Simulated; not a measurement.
All-electron atom: Fm III in [Rn] 5f12.

Method: Dirac Kohn-Sham, PBE, spin-unpolarised, spherical densities, finite nucleus; open shells are shared between the two j in proportion to 2j + 1; Fermi nuclear charge, rms radius 5.89 fm (estimated from 0.836 A^(1/3) + 0.57 fm); computed with a radial shooting solver on a logarithmic mesh with Libxc functionals.

Energy parts (hartree):
| part | energy |
|---|---|
| total | -34880.4447 |
| kinetic | 44889.8797 |
| electron-nucleus | -92017.3508 |
| Hartree | 12807.6125 |
| exchange-correlation | -560.5861 |

Orbitals (lengths in bohr, moments of r in powers of bohr):
| orbital | occ. | eigenvalue (hartree) | <r^2> | small-component weight |
|---|---|---|---|---|
| 1s1/2 | 2 | -5223.972 | 0.0002052 | 1.55e-01 |
| 2s1/2 | 2 | -1008.407 | 0.002977 | 3.72e-02 |
| 2p1/2 | 2 | -976.8061 | 0.002004 | 3.75e-02 |
| 2p3/2 | 4 | -761.9627 | 0.003160 | 3.05e-02 |
| 3s1/2 | 2 | -261.4803 | 0.01934 | 1.29e-02 |
| 3p1/2 | 2 | -246.6700 | 0.01719 | 1.29e-02 |
| 3p3/2 | 4 | -196.0965 | 0.02321 | 1.08e-02 |
| 3d3/2 | 4 | -172.7434 | 0.01722 | 1.07e-02 |
| 3d5/2 | 6 | -163.0251 | 0.01880 | 1.03e-02 |
| 4s1/2 | 2 | -70.06234 | 0.08818 | 4.85e-03 |
| 4p1/2 | 2 | -63.14063 | 0.08689 | 4.75e-03 |
| 4p3/2 | 4 | -49.41266 | 0.1125 | 3.95e-03 |
| 4d3/2 | 4 | -38.47159 | 0.1095 | 3.74e-03 |
| 4d5/2 | 6 | -36.03399 | 0.1173 | 3.55e-03 |
| 4f5/2 | 6 | -21.61643 | 0.1061 | 3.21e-03 |
| 4f7/2 | 8 | -20.93943 | 0.1098 | 3.13e-03 |
| 5s1/2 | 2 | -16.46052 | 0.3605 | 1.68e-03 |
| 5p1/2 | 2 | -13.59481 | 0.3838 | 1.58e-03 |
| 5p3/2 | 4 | -10.04256 | 0.4979 | 1.28e-03 |
| 5d3/2 | 4 | -5.84427 | 0.6025 | 1.06e-03 |
| 5d5/2 | 6 | -5.31919 | 0.6498 | 9.91e-04 |
| 5f5/2 | 5.14286 | -0.75682 | 1.470 | 5.23e-04 |
| 5f7/2 | 6.85714 | -0.68447 | 1.598 | 4.93e-04 |
| 6s1/2 | 2 | -2.72560 | 1.765 | 4.03e-04 |
| 6p1/2 | 2 | -1.87592 | 2.206 | 3.21e-04 |
| 6p3/2 | 4 | -1.33539 | 3.170 | 2.20e-04 |

The highest occupied level is 5f7/2 at -18.625 eV. The electron density at the nucleus is 1.218e+07 e/bohr^3. For comparison, the ionisation energy in NIST's Atomic Spectra Database is 23.2 eV (semi-empirical). In exact Kohn-Sham theory the highest level is minus the ionisation energy, but local and semilocal functionals leave it too shallow, through self-interaction and a potential that decays too fast; potentials with the right tail come closer. Summed over all electrons, <r^2> = 52.75 bohr^2, which gives a Langevin (diamagnetic) susceptibility term of -41.8 x 10^-6 cm^3/mol. The density falls to 0.001 e/bohr^3 at r = 3.53 bohr.

Beside tabulated values, note that spin-unpolarised runs miss the spin-polarisation part of the exchange energy of open shells.

Time and hardware: the run behind this took 0.26 s of wall time on one thread (processor not recorded).
